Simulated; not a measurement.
The gradient vanishes at this geometry of C2H5AlO (drawn as C=[CH][AlH][OH]).

```xyz
9

C     -1.4422    -0.9088    -0.3999
C     -0.7238    -0.0339     0.3290
Al     1.1161     0.2951    -0.2025
O      2.1618     1.3700     0.6090
H     -1.0134    -1.4186    -1.2595
H     -2.4777    -1.1551    -0.1776
H     -1.2373     0.4272     1.1710
H      1.7080    -0.4573    -1.4499
H      1.9086     1.8815     1.3804
```
Charge 0, spin multiplicity 1.

Problem. Is this stationary point a minimum or a saddle point for frozen-core MP2/def2-TZVP, restricted? Give the evidence from the Hessian.

Solution. Minimum. Vibrational wavenumbers (cm⁻¹): 80, 142, 282, 346, 441, 542 (the lowest ones). Another start of this set ends 1.47 kJ/mol lower at this level (same bonds; that end against this one: another conformation, C–Al–O–H torsions 180° against 0°; Cs). The multiplicity was held at 1; other spin states were not compared, and one may lie lower.
